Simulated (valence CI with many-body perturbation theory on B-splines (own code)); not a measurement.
Bk66+: input, log and results

Computed by configuration interaction combined with many-body perturbation theory (CI+MBPT): three valence electrons over a frozen Dirac-Fock core [Ar] 3d10, a basis of 6 s, 6 p, 5 d, 3 f, 1 g functions for each j, with the one-electron correlation potential Σ1 (screened to all orders), the two-electron term Σ2, the three-electron term Σ3, Breit, model QED; selected single and double excitations, second order for the rest, scaled by the run's own slope (own B-spline code, finite nucleus).

Command, and the settings that its task file holds:

```sh
python run_cv.py task.json out
```

```
atom Bk  Z=97  mass_number=247  rms_radius_fm=5.8153
core [Ar] 3d10
valence 4s2 4p1
avg = 1
basis = S
breit = 1
cap = 10000
capref = 1200
cscale = 1
de = 0.0
dress = 0
eps = 2e-08
extrap = 1
h = 0.27
hh = 1
l2 = 3
lcore = 6
maxit = 1
n2 = 5
natural = 1
nlev = 20
nno = [3, 3, 3, 2, 1]
nroot = 26
nsp = [3, 3, 2, 1, 0]
pt2 = 1
qed = 1
rpa = 1
s1 = 1
s2 = 1
s3 = 1
screen = 1
tol = 2e-05
whole = 1
```

It took 22 s on 1 thread of Arm Neoverse V1 (shared host).

Log. The first blocks belong to the next ion, which gives the ionisation energy. Fields: 2J, parity (1 odd), roots, reference size, generating configurations, candidates as configurations/state functions, variational space P, stored matrix elements, Davidson steps; e2 is the range of second-order energies in hartree. The first line gives the box (bohr), its intervals, the orbitals and the steps of their self-consistent field. Window is the range of levels sought, series limit the energy at which the first omitted orbital would enter, core excitation an estimate of the first excitation out of the core, left out the lowest levels not solved, and shifts from estimates the range by which levels moved from their first estimate, all in cm⁻¹.

```
rmax 1.7 intervals 54 orbitals 36 references ['4s2 4p', '4s2 4d', '4s 4p2', '4s2 4f', '4s 4p 4d'] scf 2 t 1.1
2J=0 par=0 roots 2 ref 15 generators 2 cand 92/92 P 106/106 nnz 0 it 0
2J=0 par=0 roots 2 ref 15 generators 4 cand 1/1 P 107/107 nnz 0 it 0
   second order: generators 5 cand 0/0 e2 -0.00000 -0.00000
reference levels 485, estimated 60, window 8100200 1/cm; series limit 20017833, core excitation 25157068
2J=1 par=1 roots 3 ref 30 generators 6 cand 346/520 P 849/1263 nnz 0 it 0
2J=1 par=1 roots 3 ref 30 generators 10 cand 521/784 P 941/1393 nnz 0 it 1
   second order: generators 12 cand 584/889 e2 -0.00000 -0.00000
2J=1 par=0 roots 4 ref 38 generators 7 cand 642/976 P 808/1177 nnz 0 it 0
2J=1 par=0 roots 4 ref 38 generators 10 cand 566/873 P 969/1418 nnz 0 it 1
   second order: generators 14 cand 560/872 e2 -0.00000 -0.00000
2J=3 par=1 roots 6 ref 49 generators 7 cand 321/718 P 1133/2327 nnz 0 it 1
2J=3 par=1 roots 6 ref 49 generators 17 cand 698/1558 P 1230/2533 nnz 1.1e+06 it 1
   second order: generators 18 cand 601/1352 e2 -0.00000 -0.00000
2J=3 par=0 roots 6 ref 58 generators 9 cand 661/1488 P 1087/2243 nnz 0 it 1
2J=3 par=0 roots 6 ref 58 generators 15 cand 529/1176 P 1194/2483 nnz 0 it 1
   second order: generators 23 cand 817/1805 e2 -0.00000 -0.00000
2J=5 par=0 roots 4 ref 60 generators 7 cand 777/2132 P 1140/2479 nnz 0 it 1
2J=5 par=0 roots 4 ref 60 generators 13 cand 716/1961 P 1177/2566 nnz 1e+06 it 1
   second order: generators 17 cand 679/1874 e2 -0.00000 -0.00000
2J=5 par=1 roots 5 ref 49 generators 7 cand 561/1469 P 1154/2592 nnz 1.1e+06 it 1
2J=5 par=1 roots 5 ref 49 generators 14 cand 702/1826 P 1253/2855 nnz 1.3e+06 it 1
   second order: generators 22 cand 813/2129 e2 -0.00000 -0.00000
2J=7 par=1 roots 3 ref 42 generators 5 cand 643/1683 P 910/1996 nnz 0 it 1
2J=7 par=1 roots 3 ref 42 generators 10 cand 775/2018 P 1048/2342 nnz 0 it 1
   second order: generators 18 cand 847/2244 e2 -0.00001 -0.00000
left out: unestimated 11933242, estimated 9250631, shifts from estimates 0 to 22
operators 1.9
```

The Davidson iterations stopped at their limit. The settings are bad on purpose, so the numbers may not be properties of the ion.

The last digits are not significant, and no measured levels were compared; by estimate large intervals hold to a few tenths of a per cent, small ones and those within an open d or f shell to about a per cent.

```yaml
Valence_energy: -576.1227 hartree
Ionisation_energy: "5037.5 eV (NIST: 5040 ± 40 eV (theoretical))"
Reference_configurations_for_the_orbitals: 4s2 4p, 4s2 4d, 4s 4p2, 4s2 4f, 4s 4p 4d
Radial_orbitals: 36
Box_radius: 1.711 bohr
Largest_variational_space: 2855
Lowest_levels: (4s^2 4p1/2) J=1/2 0.00, (4s 4p1/2^2) J=1/2 163.32, (4s^2 4p3/2) J=3/2 422.62, (4s 4p1/2 4p3/2) J=3/2 [a] 564.63, (4s 4p1/2 4p3/2) J=5/2 577.71, (4s 4p1/2 4p3/2) J=3/2 [b] 594.64, (4s 4p1/2 4p3/2) J=1/2 597.27, (4s^2 4d3/2) J=3/2 670.54, (4s^2 4d5/2) J=5/2 752.55, (4p1/2^2 4p3/2) J=3/2 756.88, (4s 4p1/2 4d3/2) J=3/2 [a] 799.99, (4s 4p1/2 4d3/2) J=5/2 812.47, (4s 4p1/2 4d3/2) J=1/2 831.60, (4s 4p1/2 4d3/2) J=3/2 [b] 835.32 eV
```

Levels are named by their leading jj configuration (3d3/2^4 stands for four electrons in 3d with j = 3/2), which in mixed levels can hold well under half, so a name can repeat and another be missing. Letters in brackets count levels of one name in rising energy.
